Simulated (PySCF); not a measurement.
CH4S2Se (SMILES CS[Se]S), singlet, at a GFN2-xTB geometry; PBE0/6-31G in PySCF.

Starting point, a job that works:

PySCF was given this input:
```python
from pyscf import gto, scf, dft

mol = gto.M(
    atom='''
Se   -0.04464889    0.14987586    0.83221974
S     0.47194594    1.92955598   -0.34318222
H     1.77698177    1.95554122   -0.06651005
S     0.28219110   -1.50369446   -0.54412764
C    -1.27423722   -1.53450376   -1.49573329
H    -2.10978524   -1.72927642   -0.83106882
H    -1.16871482   -2.34052744   -2.21362901
H    -1.40118867   -0.58827839   -2.01290547
''',
    basis='6-31g',
    verbose=4,
)

mf = dft.RKS(mol)
mf.xc = 'pbe0'
mf.kernel()
```

It converges to -3237.35879 Eh.

Edit:
```diff
 mf = dft.RKS(mol)
-mf.xc = 'pbe0'
+mf.xc = '25*HF + 0.75*PBE, PBE'
 mf.kernel()
```

Task: What does the program do after this edit?

Result: Exact exchange was typed in per cent. The run doesn't converge: `SCF not converged.`.

Edit:
```diff
 mf = dft.RKS(mol)
-mf.xc = 'pbe0'
+mf.xc = '0.25*HF + PBE, PBE'
 mf.kernel()
```

Task: Predict the outcome of the edited job.

Result: The exchange weights add up to more than one. The run ends without an error, but with the wrong result: -3272.85982 Eh against -3237.35879 Eh for the correct input (-35.50 Eh). Signs: functional in use 0.25*HF + PBE, PBE in place of pbe0.
